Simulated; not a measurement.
Reaction (ligand exchange at the Al–N bond): `O=CO[SiH2][NH][AlH2]` + `C=C(F)[SiH2]O` → `C=C(F)[SiH2][O][AlH2]` + `N[SiH2]OC=O`

Calculated with an electronic-structure code (gas phase, PBE0-D4/def2-TZVP geometries, no zero-point term in ΔE). CCSD(T)/CBS adds triple-zeta CCSD(T) − MP2 to the extrapolated MP2 energy (def2 sets, frozen cores). DFT in def2-TZVPP. B3LYP here is the variant with VWN-RPA as its local correlation; programs differ in this. Each species was taken in one conformer, which may not be the lowest. Close contacts that the SMILES don't draw, and that count in the energies: Al···F 2.08 Å in `C=C(F)[SiH2][O][AlH2]`.

| level | ΔE (kJ/mol) |
| --- | --- |
| r2SCAN-D4 | -72.1 |
| B3LYP-D4 | -68.6 |
| ωB97X-V | -71.2 |
| HF/def2-TZVPP | -71.3 |
| MP2/def2-QZVPP | -70.8 |
| SCS-MP2/def2-QZVPP | -72.5 |
| HF/CBS(def2) | -73.3 |
| CCSD/CBS(def2) | -72.6 |

**Question.** What does CCSD(T)/CBS give? (An estimate is asked.)

**Answer.** The program gave: -72.0 kJ/mol. The listed levels differ from it by -0.1, 3.4, 0.8, 0.7, 1.2, -0.5, -1.3, -0.6 kJ/mol.

Largest T1 diagnostic among the species: 0.015.

From PBE to PBE0 (25 % exact exchange), in def2-TZVPP and without D4, ΔE moves by −3.2 kJ/mol.

CCSD(T)/CBS has its own doubt, a few kJ/mol and more with outer-core shells, so smaller differences from it don't rank the levels.

Wall-clock times of runs on species here (10 to 12 atoms): PBE0-D4/def2-TZVPP single point (4 runs), 1.4 to 4.8 s each; B3LYP-D4/def2-TZVPP single point (4 runs), 2 to 8 s each; PBE0-D4/def2-TZVP relaxation (4 runs), 14 to 58 s each; PBE0-D4/def2-TZVP vibrational analysis, 4.6 min. They ran on 4 threads of Arm Neoverse V1 or Intel Xeon 6975P-C. The hosts were shared, so the times are rough. The program was a development build.
